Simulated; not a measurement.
Harmonic frequencies (cm⁻¹) at PBE0-D4/def2-TZVP from the program: 105, 114, 165, 180, 189, 222, 343, 350, 471, 580, 651, 740, 740, 767, 807, 818, 1280, 1440, 1440, 2170, 3058, 3149, 3153, 3464.

Problem. Which molecule is it?
A. `O[SiH2][SiH3]`
B. `C=C[Si](O)(Cl)Cl`
C. `CO[SiH](F)N=C=O`
D. `C#C[Si](C)(Cl)Cl`

Solution. D.

Wall-clock times of runs on species here: PBE0-D4/def2-TZVP vibrational analysis (4 runs), 68 s to 3.4 min each. They ran on 2 to 4 threads of AMD EPYC 7R13 or Arm Neoverse V2, plus one NVIDIA H100 GPU for 2 of the runs. Shared hosts and GPUs; development build.
